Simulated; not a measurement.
Si4+, configuration [He] 2s1.75 2p6 3p0.25 (fractional occupations, a model configuration). All-electron calculation, scalar-relativistic Kohn-Sham, BP86, spin-polarised, spherical densities, point nucleus; open shells are filled with parallel spins first. Program: a radial shooting solver on a logarithmic mesh with Libxc functionals.

X-ray form factor f0, the Fourier transform of the density (f0(0) = 10):

sin(theta)/lambda (1/angstrom),f0 (electrons)
0.05,9.931
0.1,9.734
0.15,9.432
0.2,9.054
0.25,8.623
0.3,8.156
0.4,7.167
0.5,6.169
0.6,5.232
0.8,3.709
1,2.701
1.25,1.984
1.5,1.613
2,1.264

Time and hardware: the run behind this took 0.14 s on one thread of Arm Neoverse N1. The host was shared, so the time is rough.
